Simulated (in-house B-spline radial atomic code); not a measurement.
The outermost shell (largest non-relativistic mean radius) with and without relativity; Dirac values are averaged over j. Computed with an all-electron radial atomic-structure program (B-spline basis): non-relativistic Hartree-Fock and Dirac-Hartree-Fock, averages of the configuration (point nuclei without relativity, finite nuclei with it).

For ions that NIST doesn't list, the configuration is carried over from the isoelectronic series.

| ion | configuration | outermost shell | radius non-relativistic (bohr) | radius Dirac (bohr) | radius change (%) | level non-relativistic (eV) | level Dirac (eV) | spin-orbit splitting (eV) |
| --- | --- | --- | --- | --- | --- | --- | --- | --- |
| Ge+ | [Ar] 3d10 4s2 4p1 | 4p | 2.591 | 2.5826 | -0.32401 | -15.361 | -15.355 | 0.21783 |
| Ru+ | [Kr] 4d7 | 4d | 1.6015 | 1.6186 | 1.0722 | -18.130 | -17.804 | 0.35495 |
| Am+ | [Rn] 5f7 7s1 | 7s | 4.5827 | 3.9513 | -13.779 | -9.318 | -10.883 | - |
| Og+ | [Rn] 5f14 6d10 7s2 7p5 | 7p | 2.695 | 2.5169 | -6.6109 | -18.202 | -20.041 | 12.17 |

Cost: 8 timed runs behind this took 0.07 to 2.5 s of wall time each (median 0.93 s), on one thread (processor not recorded).
